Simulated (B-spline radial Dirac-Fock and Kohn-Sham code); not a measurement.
**Magnetic form factor of the 5d shell of Fr¹⁷⁺**

System: Fr¹⁷⁺, configuration [Xe] 4f14 5d2.

The run's input, task.json:

```json
{"items": [{
  "Z": 87,
  "q": 17,
  "cfg": [[1, 0, 2], [2, 0, 2], [2, 1, 6], [3, 0, 2], [3, 1, 6], [3, 2, 10], [4, 0, 2], [4, 1, 6], [4, 2, 10], [4, 3, 14], [5, 0, 2], [5, 1, 6], [5, 2, 2]],
  "A": 223,
  "rrms": 5.6951,
  "do": ["scatter"],
  "s": [0.0, 0.05, 0.1, 0.15, 0.2, 0.25, 0.3, 0.35, 0.4, 0.45, 0.5, 0.6, 0.7, 0.8, 0.9, 1.0, 1.1, 1.2, 1.4, 1.6, 1.8, 2.0, 2.5, 3.0, 3.5, 4.0, 5.0, 6.0],
  "pz": [0, 0.1, 0.14, 0.21, 0.3, 0.43, 0.62, 0.9, 1.3, 1.9, 2.7, 3.9, 5.6, 8.0, 12.0, 17.0, 24.0, 35.0, 50.0, 72.0, 100.0],
  "hv_scatter": [2000, 5000, 10000, 17479.3, 30000, 50000, 200000, 1000000]
}]}
```

Launch: `python xray_run.py task.json out`

These are calculated numbers from a radial finite-basis atomic code; the model is Dirac-Fock densities. ⟨j_K⟩ is the integral of the 5d radial density with the spherical Bessel function j_K(4πsr), s = sin θ/λ.

| s (Å⁻¹) | ⟨j0⟩ | ⟨j2⟩ | ⟨j4⟩ |
| --- | --- | --- | --- |
| 0 | 1.0000 | 0.0000 | 0.0000 |
| 0.05 | 0.9837 | 0.0065 | 0.0000 |
| 0.1 | 0.9361 | 0.0253 | 0.0002 |
| 0.15 | 0.8610 | 0.0541 | 0.0011 |
| 0.2 | 0.7644 | 0.0897 | 0.0032 |
| 0.25 | 0.6534 | 0.1283 | 0.0074 |
| 0.3 | 0.5358 | 0.1657 | 0.0140 |
| 0.35 | 0.4189 | 0.1984 | 0.0234 |
| 0.4 | 0.3092 | 0.2234 | 0.0354 |
| 0.45 | 0.2118 | 0.2389 | 0.0496 |
| 0.5 | 0.1298 | 0.2443 | 0.0652 |
| 0.6 | 0.0173 | 0.2263 | 0.0966 |
| 0.7 | -0.0321 | 0.1806 | 0.1213 |
| 0.8 | -0.0363 | 0.1235 | 0.1335 |
| 0.9 | -0.0165 | 0.0696 | 0.1314 |
| 1 | 0.0099 | 0.0281 | 0.1171 |
| 1.1 | 0.0319 | 0.0021 | 0.0950 |
| 1.2 | 0.0451 | -0.0099 | 0.0700 |
| 1.4 | 0.0461 | -0.0061 | 0.0265 |
| 1.6 | 0.0292 | 0.0101 | 0.0022 |

Radial moments of the shell: ⟨r²⟩ = 0.8915, ⟨r⁴⟩ = 1.118, ⟨r⁶⟩ = 1.831 in powers of bohr.
